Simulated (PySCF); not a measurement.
**`CO[C@@H]1C[C@@H](C)[S@]1=O`, C5H10O2S**

Molfile (atoms numbered from 1):
```
C5H10O2S
     RDKit          3D

 18 18  0  0  0  0  0  0  0  0999 V2000
    2.9465    0.0259   -0.1288 C   0  0  0  0  0  0  0  0  0  0  0  0
    1.8903   -0.7555    0.3818 O   0  0  0  0  0  0  0  0  0  0  0  0
    0.6720   -0.1075    0.3502 C   0  0  2  0  0  0  0  0  0  0  0  0
   -0.5116   -0.9780    0.7513 C   0  0  0  0  0  0  0  0  0  0  0  0
   -1.4773   -0.5094   -0.3367 C   0  0  1  0  0  0  0  0  0  0  0  0
   -2.4439    0.5717    0.0819 C   0  0  0  0  0  0  0  0  0  0  0  0
   -0.0701    0.2019   -1.3714 S   0  0  0  0  0  4  0  0  0  0  0  0
   -0.2564    1.6457   -1.5278 O   0  0  0  0  0  0  0  0  0  0  0  0
    2.7511    0.3078   -1.1699 H   0  0  0  0  0  0  0  0  0  0  0  0
    3.8428   -0.5873   -0.0741 H   0  0  0  0  0  0  0  0  0  0  0  0
    3.0833    0.9373    0.4635 H   0  0  0  0  0  0  0  0  0  0  0  0
    0.7012    0.8722    0.8467 H   0  0  0  0  0  0  0  0  0  0  0  0
   -0.8654   -0.8190    1.7703 H   0  0  0  0  0  0  0  0  0  0  0  0
   -0.2367   -2.0256    0.6342 H   0  0  0  0  0  0  0  0  0  0  0  0
   -1.9811   -1.3124   -0.8728 H   0  0  0  0  0  0  0  0  0  0  0  0
   -3.0177    0.9156   -0.7754 H   0  0  0  0  0  0  0  0  0  0  0  0
   -1.9046    1.4251    0.4864 H   0  0  0  0  0  0  0  0  0  0  0  0
   -3.1313    0.1980    0.8391 H   0  0  0  0  0  0  0  0  0  0  0  0
  1  2  1  0
  2  3  1  0
  3  4  1  0
  4  5  1  0
  5  6  1  0
  7  5  1  1
  7  8  2  0
  7  3  1  0
  1  9  1  0
  1 10  1  0
  1 11  1  0
  3 12  1  1
  4 13  1  0
  4 14  1  0
  5 15  1  6
  6 16  1  0
  6 17  1  0
  6 18  1  0
M  END
```

Theory: PySCF 2.14.0, TDDFT CAM-B3LYP/def2-SVPD circular dichroism and optical rotation, one conformer, gas phase. Geometry: GFN2-xTB.

The molecule is flexible and this is one conformer; a measurement averages over conformers.

Stereocentres: C3 S, C5 R, S7 R.

(1) Give the optical rotatory dispersion at 633, 589.3, 546, 436, 405, 365, 355 nm.

(2) And for the mirror image at 589.3 nm?

(3) What is the molar rotation [Φ] = [α]·M/100 of the geometry above at 589.3 nm?

Answers

(1) [α] in deg dm⁻¹ (g/mL)⁻¹:
| λ (nm) | origin-invariant length gauge | modified velocity gauge | length gauge (centre of mass) | isotropic polarisability (au) |
| --- | --- | --- | --- | --- |
| 633 | +211.4 | +216.9 | +210.5 | 88.8 |
| 589.3 | +249.9 | +256.7 | +248.8 | 89.2 |
| 546 | +300.0 | +308.7 | +298.7 | 89.6 |
| 436 | +534.6 | +554.0 | +532.1 | 91.4 |
| 405 | +657.7 | +684.0 | +654.5 | 92.2 |
| 365 | +900.9 | +943.4 | +896.2 | 93.7 |
| 355 | +985.4 | +1034.4 | +980.1 | 94.2 |

(2) -249.9 deg dm⁻¹ (g/mL)⁻¹ (origin-invariant length gauge): the same size and the opposite sign.

(3) With M = 134.19 g/mol, +335.3 deg cm² dmol⁻¹ (origin-invariant length gauge).

The first excitation lies at 5.15 eV (241 nm) with R = -1.0 × 10⁻⁴⁰ esu² cm² (velocity form).

Run time: the PySCF run behind this (18 atoms in its input) took 2.1 min on one thread of Intel Xeon Platinum 8259CL, with a peak memory of 1.2 GiB. The host was shared with other jobs, which can slow a run.
